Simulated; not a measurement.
The structure below was handed to an optimiser as a first guess. CaCl, multiplicity 2.

```xyz
2

Ca    -0.6492    -0.7093    -0.6926
Cl     0.6492     0.7093     0.6926
```
Charge 0, spin multiplicity 2.

Question: Where does a relaxation with r2SCAN/def2-TZVP, unrestricted take it?

Answer: After 3 energy evaluations the energy has fallen by 0.44 kcal/mol and the intended bonds are there. The end point (C∞v): minimum.

Final geometry:
Bond lengths (Å): Ca1–Cl2 2.430.

No other multiplicity that converged ends lower. At the end point <S²> = 0.75. Bonds are judged by distance (1.2 times the sum of covalent radii, 1.32 for bridging hydrogen, 1.5 where pieces are held stiffly; atoms across a flat four-ring of two O, N, S or halogen bridges, and doubly bridged s-block atoms, are not joined).
